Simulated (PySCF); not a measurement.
Job file and geometry (Å, from GFN2-xTB) of an NMR shielding run on SMILES C/N=C/C[CH2][GeH2][NH]C, C5H14GeN2, PySCF, GIAO PBE0/pcSseg-1 NMR shielding, non-relativistic, gas phase; density fitting, a coarse starting grid and PySCF grid level 2 are the driver's defaults:

```
$ OMP_NUM_THREADS=1 python probes_run.py task.json out

{"job": {"kind": "nmr", "xc": "PBE0", "basis": "pcSseg-1"}, "charge": 0, "multiplicity": 1}
C      4.089139     0.435043     0.345109
N      3.119399    -0.433266    -0.242564
C      1.935527    -0.062741    -0.398703
C      0.896528    -0.933652    -1.008347
C     -0.317367    -1.057669    -0.090773
Ge    -1.152663     0.699367     0.386953
N     -2.930204     0.642020     0.773087
C     -3.888671     0.135324    -0.191602
H      3.679638     1.410254     0.644708
H      4.894376     0.584344    -0.375602
H      4.511922    -0.065766     1.216762
H      1.568699     0.936015    -0.087870
H      1.324575    -1.914079    -1.225689
H      0.582128    -0.473734    -1.950940
H     -0.033793    -1.580313     0.824441
H     -1.073090    -1.672753    -0.585334
H     -0.556959     1.341482     1.609617
H     -1.064548     1.644226    -0.785723
H     -3.165794     0.332542     1.706039
H     -3.630752     0.533868    -1.172693
H     -4.892334     0.478046     0.066661
H     -3.906167    -0.959172    -0.259956
```

Problem. Write the output of this run.

Solution. 
```
coarse grid: 78168 points
cycle   1  E = -2384.4441096772  dE =  6.055e-02  |g| = 9.720e-01  |ddm| = 4.129e+00
cycle   2  E = -2384.3707195410  dE =  7.339e-02  |g| = 1.107e+00  |ddm| = 1.333e+00
cycle   3  E = -2384.5368450426  dE = -1.661e-01  |g| = 1.997e-01  |ddm| = 8.869e-01
cycle   4  E = -2384.5438771426  dE = -7.032e-03  |g| = 8.893e-02  |ddm| = 1.863e-01
cycle   5  E = -2384.5454028027  dE = -1.526e-03  |g| = 1.663e-02  |ddm| = 7.195e-02
cycle   6  E = -2384.5454600181  dE = -5.722e-05  |g| = 5.646e-03  |ddm| = 1.640e-02
cycle   7  E = -2384.5454662590  dE = -6.241e-06  |g| = 1.151e-03  |ddm| = 5.646e-03
final grid: 166272 points
cycle   8  E = -2384.5454738131  dE =  1.567e-07  |g| = 1.614e-03  |ddm| = 3.883e-03
cycle   9  E = -2384.5454730935  dE =  7.196e-07  |g| = 2.396e-03  |ddm| = 3.693e-03
cycle  10  E = -2384.5454744401  dE = -1.347e-06  |g| = 1.725e-04  |ddm| = 2.193e-03
cycle  11  E = -2384.5454744467  dE = -6.547e-09  |g| = 4.419e-05  |ddm| = 1.602e-04
cycle  12  E = -2384.5454744470  dE = -3.170e-10  |g| = 1.039e-05  |ddm| = 3.635e-05
converged SCF energy = -2384.5454744470

GIAO shielding tensors (ppm)
atom      isotropic    diamagn.    paramagn.     s11        s22        s33       span
  0 C      136.415     246.893    -110.478    109.207    121.127    178.912     69.705
  1 N      -98.013     324.777    -422.790   -436.880   -108.699    251.541    688.421
  2 C       21.112     259.474    -238.362    -78.429     43.840     97.925    176.355
  3 C      148.317     248.343    -100.026    135.043    144.583    165.325     30.282
  4 C      173.621     254.387     -80.766    160.222    171.281    189.359     29.136
  5 Ge    1382.891    2759.120   -1376.229   1222.357   1405.241   1521.076    298.719
  6 N      253.806     325.790     -71.983    222.540    246.606    292.274     69.734
  7 C      151.363     242.581     -91.218    129.386    138.675    186.028     56.643
  8 H       28.786      30.056      -1.270     26.471     28.051     31.836      5.365
  9 H       27.914      26.466       1.449     24.930     26.284     32.530      7.599
 10 H       27.882      27.952      -0.070     25.106     26.388     32.154      7.048
 11 H       24.220      34.826     -10.606     21.229     22.514     28.917      7.688
 12 H       28.994      31.484      -2.491     24.336     27.535     35.109     10.772
 13 H       29.418      31.791      -2.373     25.611     28.766     33.878      8.267
 14 H       30.899      33.833      -2.934     25.923     29.593     37.181     11.258
 15 H       30.305      33.364      -3.059     24.370     30.192     36.351     11.981
 16 H       26.950      31.818      -4.868     19.399     23.468     37.984     18.585
 17 H       27.134      31.777      -4.643     19.991     23.929     37.482     17.491
 18 H       32.228      34.031      -1.802     22.040     30.747     43.898     21.858
 19 H       29.256      29.178       0.078     25.115     27.330     35.322     10.207
 20 H       28.624      25.631       2.993     23.311     26.104     36.455     13.144
 21 H       28.745      29.096      -0.351     23.198     27.123     35.915     12.717
```

Relativistic effects, spin–orbit coupling among them, are left out; they matter for Ge and for the light atoms bonded to it.

Size and cost of the density-fitted run: 230 basis functions, 59 s wall time on 1 thread of an Arm Neoverse V1, shared host; peak memory 0.97 GiB.
